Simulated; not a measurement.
A set of 12 reactions (group exchange), with CCSD(T)/CBS values in kJ/mol:

```
                                                                                                           reaction      ΔE
                                                      `[BH2][SbH][CH3]` + `C#CC[TeH]` → `[BH2][SbH][TeH]` + `C#CCC`  -109.1
`[SiH3][SiH2][SiH2][SiH2][GeH2][SiH3]` + `B[SiH2][SiH3]` → `[SiH3]B[SiH2][SiH3]` + `[SiH3][SiH2][SiH2][SiH2][GeH3]`    33.2
                                                                 `[F][AlH][SiH2]Cl` + CH₄ → `C[SiH2][AlH][F]` + HCl   101.4
                                                                  `B[SiH2]N[SiH2]F` + CH₄ → `C[SiH2]N[SiH2]F` + BH₃   -23.9
                                                                      `COB(S)O[SiH3]` + CH₄ → `COB(C)O[SiH3]` + H₂S    58.4
                                                                  `C[AsH][SiH3]` + `BC=S` → `B[SiH2][AsH]C` + `C=S`    45.4
                                                                           `BOC[SiH2]Br` + CH₄ → `BOC[SiH2]C` + HBr   103.3
                                                         `N=[CH][GaH][NH2]` + `[AlH3]` → `[NH2][GaH][AlH2]` + `C=N`   -38.2
                                                                    `CCCCCCC` + `c1ccccc1` → `CCCCc1ccccc1` + `CCC`   -10.2
                                                        `COC(F)[TeH]` + `[CH3][GeH3]` → `[GeH3][CH2][TeH]` + `COCF`   -15.6
                                   `[CH3][Al]([F])[NH][SiH3]` + `C[SiH3]` → `[CH3][Al]([F])[CH2][SiH3]` + `N[SiH3]`    95.2
                                                          `O[Si@H]1O[C@H]1F` + GeH₄ → `F[C@H]1O[Si@H]1[GeH3]` + H₂O    91.4
```

Calculated with an electronic-structure code (gas phase, PBE0-D4/def2-TZVP geometries, no zero-point term in ΔE). CCSD(T)/CBS is the MP2 limit (def2-TZVPP, def2-QZVPP) plus CCSD(T) − MP2 in def2-TZVPP, frozen cores. This one scheme is used for every species. Functionals use def2-TZVPP. B3LYP here is the variant with VWN-RPA as its local correlation; programs differ in this. Elements past krypton have def2 core potentials. For As, Br, Ga, Ge, Sb, Te outer-core shells are correlated without core-valence functions, which leaves a few kJ/mol of doubt a bond. Scalar relativity is left out up to krypton. Each species was taken in one conformer, which may not be the lowest. Close contacts that the SMILES don't draw, and that count in the energies: S···B 2.17 Å in `BC=S`.

Q: Give the mean, mean absolute and largest difference (level minus CCSD(T)/CBS, kJ/mol) for: PBE-D4, B3LYP-D4, ωB97X-V, PBE, r2SCAN, PBE0, HF/def2-TZVPP, CCSD/def2-TZVPP, CCSD(T)/def2-TZVPP, HF/def2-QZVPP, SCS-MP2/def2-QZVPP, HF/CBS(def2), MP2/CBS(def2), CCSD/CBS(def2). (Best estimate.)

A: The calculation gave: 
```
             level  mean  mean absolute  largest
            PBE-D4  -0.2            8.1     17.3
          B3LYP-D4   1.1            2.5      7.5
           ωB97X-V   0.7            2.3      7.3
               PBE  -0.5            8.1     16.0
            r2SCAN   2.6            5.2     15.6
              PBE0  -1.2            5.8    -10.9
     HF/def2-TZVPP  -1.3           11.5     30.5
   CCSD/def2-TZVPP  -0.8            3.3      7.7
CCSD(T)/def2-TZVPP   0.0            2.4      7.4
     HF/def2-QZVPP  -1.4           11.9     31.9
SCS-MP2/def2-QZVPP   1.4            3.9     11.5
      HF/CBS(def2)  -1.4           11.9     32.1
     MP2/CBS(def2)   2.2            4.8      9.6
    CCSD/CBS(def2)  -0.8            2.1     -6.0
```

The largest T1 diagnostic in the set is 0.021, for `BC=S` (customary mark 0.02).

CCSD(T)/CBS is a level of theory with its own doubt, and the functionals carry their triple-zeta basis error, so these figures describe this set and don't rank the functionals.

Wall times of runs on species here (2 to 24 atoms): PBE-D4/def2-TZVPP single point (45 runs), 0.2 to 15 s each on 2 to 6 threads, plus one NVIDIA H100 GPU for 6 of the runs; B3LYP-D4/def2-TZVPP single point (45 runs), 0.25 to 20 s each on 2 to 6 threads, plus one NVIDIA H100 GPU for 6 of the runs; wB97X-V/def2-TZVPP single point (45 runs), 0.45 to 18 s each on 2 to 6 threads, plus one NVIDIA H100 GPU for 6 of the runs; PBE0-D4/def2-TZVP relaxation (45 runs), 0.6 s to 5.7 min each on 2 to 6 threads, plus one NVIDIA H100 GPU for 7 of the runs; MP2/def2-QZVPP single point (31 runs), 6 to 47 s each on 2 to 6 threads, plus one NVIDIA H100 GPU for 6 of the runs; PBE0-D4/def2-TZVP vibrational analysis (31 runs), 0.8 s to 3.7 min each on 2 to 4 threads, plus one NVIDIA H100 GPU for one of the runs. They ran on various AMD EPYC, Arm Neoverse and Intel Xeon processors (where recorded). Some hosts and some GPUs were shared with other jobs. The program was a development build.
